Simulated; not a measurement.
Task: The table gives one normalised radial function P(r) = r R(r) of Ts in [Rn] 5f14 6d10 7s2 7p5 (r in bohr). All-electron calculation, scalar-relativistic Kohn-Sham, TASK exchange with Perdew-Wang LDA correlation, spin-polarised, spherical densities, finite nucleus; open shells are filled with parallel spins first (spin-orbit coupling, left out, can overturn this in heavy ions); meta-GGA in the generalised Kohn-Sham scheme; Fermi nuclear charge, rms radius 6.13 fm (estimated from 0.836 A^(1/3) + 0.57 fm). Program: a radial shooting solver on a logarithmic mesh with Libxc functionals.

r,P
0.0008086,0.0000
0.0009489,0.0000
0.001114,0.0001
0.001296,0.0001
0.001521,0.0001
0.001785,0.0002
0.002095,0.0003
0.002458,0.0005
0.002862,0.0007
0.003359,0.0010
0.003941,0.0015
0.004625,0.0022
0.005385,0.0032
0.006319,0.0048
0.007415,0.0071
0.008702,0.0105
0.01021,0.0154
0.01189,0.0219
0.01395,0.0314
0.01637,0.0446
0.01921,0.0623
0.02237,0.0841
0.02625,0.1130
0.0308,0.1477
0.03614,0.1868
0.04242,0.2267
0.04938,0.2596
0.05795,0.2802
0.068,0.2750
0.0798,0.2321
0.0929,0.1497
0.109,0.0211
0.1279,-0.1331
0.1501,-0.2783
0.1762,-0.3671
0.2051,-0.3578
0.2407,-0.2273
0.2825,0.0073
0.3315,0.2787
0.3859,0.4798
0.4528,0.5403
0.5314,0.3992
0.6236,0.0832
0.7318,-0.3169
0.852,-0.6704
0.9998,-0.9233
1.173,-1.0102
1.377,-0.9434
1.603,-0.7852
1.881,-0.5802
2.207,-0.3861
2.59,-0.2316
3.04,-0.1247
3.539,-0.0625
4.153,-0.0271
4.873,-0.0103
5.719,-0.0032
6.658,-0.0008
7.813,-0.0001
9.169,0.0000

Which n and l does it have? It may be an empty orbital.

Result: n = 6, l = 2: the number of nodes gives n - l - 1 = 3, the rise at small r (about r^(l+1), flatter next to the nucleus through relativity) gives l, and the extent must fit the shell. The curve is that of 6d up; the table hardly tells the two spins apart. 6d up: eigenvalue -32.695 eV, 3 radial nodes at r = 0.112, 0.281, 0.646 bohr, <r> = 1.35 bohr, 90 % of the charge inside 1.99 bohr.

Time and hardware: the run behind this took 0.5 s on one thread (processor not recorded).
